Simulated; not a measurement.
All-electron atom: Pa XXVII in [Kr] 4d10 4f14 5s2 5p3 (the NIST ground configuration). All-electron calculation, scalar-relativistic Kohn-Sham, PBE, spin-polarised, spherical densities, finite nucleus; open shells are filled with parallel spins first (spin-orbit coupling, left out, can overturn this in heavy ions); Fermi nuclear charge, rms radius 5.6995 fm. Program: a radial shooting solver on a logarithmic mesh with Libxc functionals.

Normalised radial functions P(r) = r R(r), r in bohr:

r         5p down
0.002081   0.0186
0.002709   0.0282
0.003528   0.0425
0.004593   0.0637
0.005981   0.0942
0.007788   0.1370
0.01022    0.1963
0.01331    0.2687
0.01733    0.3496
0.02257    0.4226
0.02939    0.4559
0.03827    0.4033
0.04983    0.2206
0.06541   -0.1060
0.08517   -0.4585
0.1109    -0.6302
0.1444    -0.3961
0.188      0.2308
0.2448     0.8186
0.3188     0.7563
0.4185    -0.1410
0.5449    -1.1577
0.7096    -1.4678
0.9239    -0.9823
1.203     -0.3609
1.567     -0.0659
2.04      -0.0051

5p down (empty): eigenvalue -769.50 eV, 3 radial nodes at r = 0.0604, 0.172, 0.405 bohr, <r> = 0.692 bohr, 90 % of the charge inside 0.969 bohr.

Time and hardware: the calculation behind this took 0.25 s of wall time on one thread (processor not recorded).
